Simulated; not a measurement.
Reactions of CH₅FS₂Si, SMILES `CS[SiH](F)S`.

Computed with an electronic-structure code on PBE0-D4/def2-TZVP structures; ΔE is electronic, products minus reactants. CCSD(T)/CBS adds triple-zeta CCSD(T) − MP2 to the extrapolated MP2 energy (def2 sets, frozen cores). This one scheme is used for every species. Functionals use def2-TZVPP. Elements past krypton have def2 core potentials. For I outer-core shells are correlated without core-valence functions, which leaves a few kJ/mol of doubt a bond. Each species was taken in one conformer, which may not be the lowest.

```
                                                                    reaction  CCSD/CBS(def2) (kJ/mol)  ωB97X-V (kJ/mol)  PBE0-D4 (kJ/mol)  CCSD(T)/CBS(def2) (kJ/mol)
                                `CS[SiH](F)S` + CH₃OH → `CO[SiH](F)SC` + H₂S                      -53               -51               -40                         -50
                                  `CS[SiH](F)S` + HCl → `CS[SiH](F)Cl` + H₂S                      -41               -41               -36                         -39
                                   `CS[SiH](F)S` + HI → `F[SiH](S)I` + CH₃SH                      -21               -16               -17                         -20
                                  `CS[SiH](F)S` + NH₃ → `N[SiH](F)S` + CH₃SH                      -10                -9                -1                          -6
                                   `CS[SiH](F)S` + H₂O → `CS[SiH](O)S` + H–F                       39                40                36                          38
                             `CS[SiH](F)S` + SiH₄ → `CS[SiH](F)[SiH3]` + H₂S                       70                69                64                          70
                                   `CS[SiH](F)S` + CH₄ → `CS[SiH](C)S` + H–F                      138               141               130                         135
`CS[SiH](F)S` + `[NH2][Al]([OH])[SH]` → `C[NH][Al]([OH])[SH]` + `F[SiH](S)S`                       34                32                34                          35
                                  `CS[SiH](F)S` + H–F → `F[SiH](F)S` + CH₃SH                      -85               -86               -71                         -80
                                             `CS[SiH](F)S` → H–F + `CS[Si]S`                      267               282               261                         262
```

Largest T1 diagnostic: 0.015, for `CS[Si]S`.

Wall-clock times of runs on species here (2 to 13 atoms): PBE0-D4/def2-TZVPP single point (23 runs), 0.15 to 8 s each on 2 to 4 threads, plus one NVIDIA H100 GPU for one of the runs; wB97X-V/def2-TZVPP single point (23 runs), 0.4 to 13 s each on 2 to 4 threads, plus one NVIDIA H100 GPU for one of the runs; PBE0-D4/def2-TZVP relaxation (23 runs), 0.6 to 81 s each on 2 to 4 threads, plus one NVIDIA H100 GPU for one of the runs; PBE0-D4/def2-TZVP vibrational analysis (19 runs), 0.8 s to 10 min each on 2 to 4 threads. They ran on various AMD EPYC, Arm Neoverse and Intel Xeon processors (where recorded). Some hosts and some GPUs were shared with other jobs. The program was a development build.
